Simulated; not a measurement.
Pb2+, configuration [Hg]. All-electron calculation, scalar-relativistic Kohn-Sham, BP86, spin-polarised, spherical densities, point nucleus. Program: a radial shooting solver on a logarithmic mesh with Libxc functionals.

X-ray form factor f0, the Fourier transform of the density (f0(0) = 80):

| sin(theta)/lambda (1/angstrom) | f0 (electrons) |
|---|---|
| 0.05 | 79.174 |
| 0.1 | 76.873 |
| 0.15 | 73.538 |
| 0.2 | 69.668 |
| 0.25 | 65.666 |
| 0.3 | 61.782 |
| 0.4 | 54.782 |
| 0.5 | 48.913 |
| 0.6 | 44.020 |
| 0.8 | 36.276 |
| 1 | 30.206 |
| 1.25 | 24.256 |
| 1.5 | 19.989 |
| 2 | 15.245 |

Timing: the run behind this took 0.34 s of wall time on one thread (processor not recorded).
